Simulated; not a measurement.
Reactions of C6H9B, SMILES `C=CB(C=C)C=C`.

Program: an electronic-structure code. Geometries: PBE0-D4/def2-TZVP. ΔE: electronic, gas phase. CCSD(T)/CBS is the MP2 limit (def2-TZVPP, def2-QZVPP) plus CCSD(T) − MP2 in def2-TZVPP, frozen cores. This one scheme is used for every species. DFT in def2-TZVPP. B3LYP here is the variant with VWN-RPA as its local correlation; programs differ in this. For Ge outer-core shells are correlated without core-valence functions, which leaves a few kJ/mol of doubt a bond. Scalar relativity is left out up to krypton. One conformer a species, not always the lowest.

```csv
reaction,ωB97M-V (kJ/mol),B3LYP-D4 (kJ/mol),PBE-D4 (kJ/mol),CCSD/CBS(def2) (kJ/mol)
`C=CB(C=C)C=C` + `BNC` → `BN(C)C=C` + `C=CBC=C`,39,38,37,41
`C=CB(C=C)C=C` + `C=CCF` → `C=CC(=C)CF` + `C=CBC=C`,19,17,15,19
`C=CB(C=C)C=C` + `CC(O)F` → `C=COC(C)F` + `C=CBC=C`,63,63,63,69
`C=CB(C=C)C=C` + `B[NH][GeH3]` → `B[N]([GeH3])C=C` + `C=CBC=C`,49,47,44,50
```

**Question.** Give the CCSD(T)/CBS values in the same order. (Estimate.)

**Answer.** The program gave: 41, 18, 70, 49 kJ/mol.

Largest T1 diagnostic: 0.013, for `B[N]([GeH3])C=C`.

Wall-clock times of runs on species here: PBE0-D4/def2-TZVP vibrational analysis (6 runs), 28 s to 3.9 min each. They ran on 2 to 4 threads of various AMD EPYC, Arm Neoverse and Intel Xeon processors (where recorded). Some shared hosts; development build.
